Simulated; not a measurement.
C₃H₅NSe (`[SeH]C1CC=N1`). The species carries charge 0 and has multiplicity 1.

Z-matrix (Å, degrees):
```
C
C 1 1.546
C 1 1.963 2 48.7
Se 1 1.946 2 113.6 3 -119.4
N 1 1.480 2 89.4 3 -1.3
H 1 1.089 2 115.9 3 113.1
H 2 1.093 1 115.6 3 113.7
H 2 1.092 1 116.4 3 -115.9
H 3 1.089 2 133.8 1 -178.7
H 4 1.468 1 94.5 2 171.5
```

(1) What are the harmonic wavenumbers in cm⁻¹ at PBE0-D4/def2-TZVP (finite differences of forces, unscaled)? (Best estimate.)

(2) Is this a minimum?

(3) Give the ideal-gas thermochemistry at 298.15 K and 1 bar (rigid rotor, harmonic oscillator; point group C1, symmetry number 1).

(4) Rotational constants (cm⁻¹)?

Answers

(1) The program gave: 154, 190, 255, 373, 583, 754, 852, 915, 929, 944, 1023, 1064, 1115, 1214, 1220, 1240, 1313, 1452, 1664, 2444, 3075, 3122, 3133, 3153.

(2) Yes, all 24 modes are real.

(3) Zero-point energy 192.5 kJ/mol; H(298) − E = 209.3 kJ/mol; entropy 320.3 J/(mol·K), of which translation 169.9, rotation 111.7, vibration 38.7; G(298) − E = 113.8 kJ/mol.

(4) 0.3387, 0.06243, 0.0572.

Wall times of runs on this molecule (10 atoms): PBE0-D4/def2-TZVP relaxation, 30 s; PBE0-D4/def2-TZVP vibrational analysis, 2.7 min. They ran on 4 threads of Arm Neoverse V1 (where recorded). Some hosts were shared, so the times are rough. The program was a development build.
